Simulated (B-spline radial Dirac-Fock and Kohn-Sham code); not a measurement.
The K (1s) hole of radon ions: width and yield against charge

Level of theory: independent-particle rates on relativistic LDA orbitals of the hole state (multipoles up to L = 3, Coulomb Auger matrix elements, transition energies from Dirac-Fock); a radial atomic solver. Tabulated ground configurations, configuration averages; single configurations, so decays that open only by mixing (as 1s 2s² with 1s 2p² in Be-like ions) are missing and such tiny yields are far too low.

```csv
ion,configuration,radiative (eV),non-radiative (eV),yield
Rn,[Xe] 4f14 5d10 6s2 6p6,69.1,1.85,0.974
Rn⁺,[Xe] 4f14 5d10 6s2 6p5,69.1,1.85,0.974
Rn²⁺,[Xe] 4f14 5d10 6s2 6p4,69.1,1.85,0.974
Rn³⁺,[Xe] 4f14 5d10 6s2 6p3,69.1,1.85,0.974
Rn⁴⁺,[Xe] 4f14 5d10 6s2 6p2,69.1,1.85,0.974
Rn⁵⁺,[Xe] 4f14 5d10 6s2 6p1,69.1,1.85,0.974
Rn⁶⁺,[Xe] 4f14 5d10 6s2,69.1,1.85,0.974
Rn⁷⁺,[Xe] 4f14 5d10 6s1,69.1,1.85,0.974
```

Values without a named source are computed, but for edge energies of neutral atoms, which are taken from tables.
